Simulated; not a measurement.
## Ligand exchange: C4H10 + CH4S2Zn → C4H10S + CH4SZn

Species: C4H10 (butane) `CCCC`, singlet; CH4S2Zn `C[S][Zn][SH]`, singlet; C4H10S (1-butanethiol) `CCCCS`, singlet; CH4SZn `C[S][ZnH]`, singlet. The partners trade H for SH: C–H and Zn–SH bonds give way to C–SH and Zn–H.

Shapes, held fixed at every level: PBE0-D4/def2-TZVP. Flexible molecules stand in one conformer, not always the lowest. Programs: an electronic-structure code. The zero-point and thermal change to 298 K, harmonic and unscaled (PBE0-D4/def2-TZVP), is -9.1 kJ/mol.

Estimate ΔH(298 K) of this reaction.

wB97M-V/def2-TZVPP gives ΔH(298 K) = +132.6 kJ/mol; the levels span +126.8 to +149.3. The median of the levels is +132.6. No measured value is set beside it here. Relativity is left out for Zn.

```csv
level,kind,ΔH(298 K) (kJ/mol)
HF/def2-SVP,Hartree–Fock,+149.3
SPW92/def2-TZVPP,LDA,+126.8
PBE-D4/def2-TZVPP,GGA,+130.8
r2SCAN-D4/def2-TZVPP,meta-GGA,+137.5
B3LYP-D4/def2-TZVPP,global hybrid,+133.8
wB97X-V/def2-TZVPP,range-separated hybrid,+132.0
wB97M-V/def2-TZVPP,range-separated hybrid,+132.6
```

Run times: 32 timed runs behind this (inputs of 7 to 15 atoms) needed 0.65 s to 4.7 min of wall time each (median 5.2 s), on 2 to 4 threads of Arm Neoverse V1 or Arm Neoverse V2 (where recorded). Some hosts were shared with other jobs. The program was a development build.
